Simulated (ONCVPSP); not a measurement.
# promethium (Pm) ONCV: all-electron and pseudo phase curves

* Element: Pm (Z = 61)
* Generator: ONCVPSP 4.0.1
* Type: optimised norm-conserving Vanderbilt (ONCV)
* Functional: PBE
* Relativity: scalar-relativistic
* Frozen core: [Kr] 4d10
* Valence charge: 15
* Reference configuration: 4f5 5s2 5p6 (charge +2)
* Partial waves: 5s: rc 2.15 bohr, ncon 4, nbas 8, qcut 4.3 1/bohr, 2 projectors, debl 1.8 Ha; 5p: rc 1.70 bohr, ncon 4, nbas 7, qcut 5.4 1/bohr, 2 projectors, debl 2 Ha; d scattering state at 0.45 Ha: rc 2.00 bohr, ncon 3, nbas 6, qcut 5.1 1/bohr, 2 projectors, debl 3.9 Ha; 4f: rc 1.10 bohr, ncon 4, nbas 8, qcut 16.7 1/bohr, 2 projectors, debl 0.8 Ha
* Local potential: polynomial inside 1.00 bohr (lpopt 5, dvloc0 4 Ha)
* Core correction: Teter function, fcfact 3.5, rcfact 1.05

In the s channel the program set the typed energies aside and used -2.023, 0.250 Ha. In the d channel the program set the typed energies aside and used 0.050, 3.950 Ha.

The phase is arctan(r·R′/R) of the radial function R(r), unwrapped; energies in Ha, scanned from -4 to 5 Ha. A pole is an energy at which the radial function vanishes at the test radius. The pseudo phase is shifted by a multiple of π to meet the all-electron one at the reference energy, and phase errors are pseudo minus all-electron; the curves can meet again beyond the range given. Levels narrower than the energy grid can be missing from the lists of poles. Where the grid stepped over a known ghost or core level, its pole and its step of π were put in at the level’s energy.

```tsv
channel	radius (bohr)	reference energy (Ha)	poles, all-electron	poles, pseudo	unbroken range about the reference energy with phases within 0.05 rad	phase error 1 Ha above the reference energy (rad)
s	2.18	-2.02	-1.66, 4.01	-3.71, -1.66, 3.86	above -3.7	+0.000
p	1.73	-1.31	0.76	0.76, 3.54	below 3.1	-0.000
d	2.03	0.05	1.31	1.31	the whole range	-0.001
f	1.11	-0.56	1.12	1.12	the whole range	-0.000
```

Note: ghosts flagged at negative energy: s at -100.9 eV; GHOST(+) flagged for p at 95.5 eV. A true bound ghost makes a file unfit for plane-wave use.

Phases in the d channel:

```json
{"E (Ha)": "-3.98", "all-electron": "1.327", "pseudo": "1.322"}
{"E (Ha)": "-3.50", "all-electron": "1.298", "pseudo": "1.294"}
{"E (Ha)": "-3.02", "all-electron": "1.259", "pseudo": "1.255"}
{"E (Ha)": "-2.54", "all-electron": "1.202", "pseudo": "1.198"}
{"E (Ha)": "-2.06", "all-electron": "1.107", "pseudo": "1.103"}
{"E (Ha)": "-1.58", "all-electron": "0.921", "pseudo": "0.915"}
{"E (Ha)": "-1.10", "all-electron": "0.446", "pseudo": "0.437"}
{"E (Ha)": "-0.62", "all-electron": "-0.553", "pseudo": "-0.556"}
{"E (Ha)": "-0.14", "all-electron": "-1.146", "pseudo": "-1.146"}
{"E (Ha)": "0.34", "all-electron": "-1.374", "pseudo": "-1.374"}
{"E (Ha)": "0.82", "all-electron": "-1.491", "pseudo": "-1.491"}
{"E (Ha)": "1.30", "all-electron": "-1.569", "pseudo": "-1.569"}
{"E (Ha)": "1.78", "all-electron": "-1.633", "pseudo": "-1.635"}
{"E (Ha)": "2.26", "all-electron": "-1.700", "pseudo": "-1.702"}
{"E (Ha)": "2.74", "all-electron": "-1.788", "pseudo": "-1.789"}
{"E (Ha)": "3.22", "all-electron": "-1.938", "pseudo": "-1.939"}
{"E (Ha)": "3.70", "all-electron": "-2.321", "pseudo": "-2.321"}
{"E (Ha)": "4.18", "all-electron": "-3.461", "pseudo": "-3.462"}
{"E (Ha)": "4.66", "all-electron": "-4.197", "pseudo": "-4.203"}
```

The ONCVPSP run behind this needed 4.6 s of wall time on one thread (processor not recorded).
